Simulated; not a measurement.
Problem. Spin polarisation of the 5f12 shell in the mendelevium ion Md3+. Start: [Rn] 5f(up 6, down 6); electrons of 5f are moved from spin down to spin up, other shells keep equal spins. Method: non-relativistic Kohn-Sham, BLYP, spin-polarised, spherical densities, point nucleus; computed with a radial shooting solver on a logarithmic mesh with Libxc functionals. Estimate the energy gained and the exchange splitting at a moment of 2 Bohr magnetons.

Solution. At moment 2 the spin-polarisation energy is -0.640 eV and the 5f exchange splitting 1.279 eV, that is 0.640 eV per Bohr magneton; E = -I m^2/4 would give I = 0.640 eV.

Time and hardware: of two timed runs behind this, the shorter needed 0.36 s of wall time and the longer 0.37 s, on one thread (processor not recorded).
